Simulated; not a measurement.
LaCp2(fmdMe) (C₁₃H₁₇LaN₂). Charge 0, multiplicity 1. Geometry r2SCAN-D4/def2-SVP, basis def2-TZVP.

```tsv
atom	x (Å)	y (Å)	z (Å)
La1	0.026	-0.076	0.452
C2	1.128	-2.659	-0.051
C3	-0.106	-2.918	0.601
C4	0.009	-2.486	1.950
C5	1.318	-1.963	2.133
C6	2.008	-2.070	0.896
H7	1.364	-2.886	-1.093
H8	-0.981	-3.392	0.149
H9	-0.757	-2.577	2.724
H10	1.729	-1.579	3.069
H11	3.046	-1.781	0.712
C12	-1.193	2.458	0.939
C13	0.154	2.625	1.352
C14	0.358	1.839	2.519
C15	-0.868	1.191	2.831
C16	-1.825	1.571	1.852
H17	-1.664	2.937	0.079
H18	0.896	3.266	0.870
H19	1.280	1.778	3.102
H20	-1.048	0.540	3.689
H21	-2.874	1.266	1.827
N22	0.975	0.665	-1.761
C23	2.081	1.201	-2.509
C24	-0.157	0.384	-2.394
N25	-1.205	-0.106	-1.747
C26	-2.408	-0.399	-2.482
H27	2.373	2.203	-2.142
H28	1.846	1.301	-3.588
H29	2.977	0.559	-2.425
H30	-0.228	0.565	-3.495
H31	-2.668	-1.472	-2.423
H32	-2.314	-0.140	-3.555
H33	-3.273	0.160	-2.081
```

| run | HOMO (eV) | LUMO (eV) |
| --- | --- | --- |
| A | -4.93 | -1.66 |
| B | -5.65 | -1.30 |
| C | -7.12 | -0.16 |
| D | -5.35 | -1.38 |
| E | -5.83 | -1.05 |
| F | -4.75 | -1.86 |

In the def2 sets La takes a core potential; there is no spin–orbit coupling. B3LYP takes the VWN-RPA correlation. Single mean-field runs in def2-TZVP are fitted with def2-universal-jkfit.

Q: The runs used B3LYP, CAM-B3LYP, PBE, PBE0, r2SCAN, r2SCANh. Estimate which is which.

A: A r2SCAN (0 % exact exchange); B B3LYP (20 % exact exchange); C CAM-B3LYP (range-separated); D r2SCANh (10 % exact exchange); E PBE0 (25 % exact exchange); F PBE (0 % exact exchange). Exact exchange lowers occupied and raises empty levels; among semilocal functionals meta-GGAs tend to open the gap a little, and such runs are hard to tell apart. The gap grows from 2.89 eV (PBE) to 6.96 eV (CAM-B3LYP).

Time and hardware: 6 timed runs behind this (inputs of 33 atoms) needed 3.4 to 7.5 s of wall time each (median 6 s), on one NVIDIA H100 GPU, with 2 threads of AMD EPYC 7R13. Of these: r2SCAN-D4/def2-TZVP single point, 7.5 s. Launch command: `dft run in.yaml --threads 2 --pin off --events-out ev --progress --plain --max-ram 22528MiB --backend cuda --devices 0, --max-vram 18GiB`. The hosts and some GPUs were shared, so the times are rough. The program was a development build.
